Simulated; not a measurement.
All-electron atom: Cm IV in [Rn] 5f7 (the NIST ground configuration).

All-electron calculation, scalar-relativistic Kohn-Sham, BLYP, spin-polarised, spherical densities, point nucleus; open shells are filled with parallel spins first (spin-orbit coupling, left out, can overturn this in heavy ions). Program: a radial shooting solver on a logarithmic mesh with Libxc functionals.

Energy parts (eV):
total: -849698.18
kinetic: 1020904.25
electron-nucleus: -2168271.19
Hartree: 311572.82
exchange-correlation: -13904.07

Orbitals (lengths in bohr, moments of r in powers of bohr; r(max) is where P^2 peaks):
orbital,occ.,eigenvalue (eV),<1/r>,r(max)
1s up,1,-129019.8,133.4,0.007486
1s down,1,-129019.8,133.4,0.007486
2s up,1,-24545.66,31.43,0.04511
2s down,1,-24545.64,31.43,0.04511
2p up,3,-20050.24,25.51,0.03909
2p down,3,-20050.22,25.51,0.03909
3s up,1,-6302.131,11.53,0.1281
3s down,1,-6301.294,11.53,0.1281
3p up,3,-5068.187,9.879,0.1321
3p down,3,-5067.306,9.880,0.1321
3d up,5,-4073.897,9.118,0.1082
3d down,5,-4073.205,9.119,0.1082
4s up,1,-1665.598,5.041,0.2846
4s down,1,-1665.052,5.040,0.2846
4p up,3,-1263.618,4.376,0.3065
4p down,3,-1263.165,4.375,0.3065
4d up,5,-885.6074,3.952,0.3092
4d down,5,-885.1046,3.951,0.3092
4f up,7,-493.8537,3.613,0.2662
4f down,7,-493.0502,3.613,0.2663
5s up,1,-398.8720,2.303,0.5851
5s down,1,-396.2272,2.312,0.5841
5p up,3,-272.3199,1.970,0.6530
5p down,3,-268.8921,1.979,0.6514
5d up,5,-146.1986,1.647,0.7325
5d down,5,-142.1266,1.655,0.7299
5f up,7,-31.9532,1.110,0.9183
5f down,0,-27.9966,1.087,0.9177
6s up,1,-81.3131,0.9930,1.228
6s down,1,-77.6164,0.9805,1.234
6p up,3,-50.4936,0.7870,1.472
6p down,3,-47.7934,0.7688,1.489

The highest occupied level is 5f up at -31.953 eV. For comparison, the ionisation energy in NIST's Atomic Spectra Database is 37.7 eV (semi-empirical). In exact Kohn-Sham theory the highest level is minus the ionisation energy, but local and semilocal functionals leave it too shallow, through self-interaction and a potential that decays too fast; potentials with the right tail come closer. Summed over all electrons, <r^2> = 50.27 bohr^2, which gives a Langevin (diamagnetic) susceptibility term of -39.8 x 10^-6 cm^3/mol. Spin moment in Bohr magnetons: 7. The density falls to 0.001 e/bohr^3 at r = 3.45 bohr.

Timing: the calculation behind this took 0.34 s on one thread (processor not recorded).
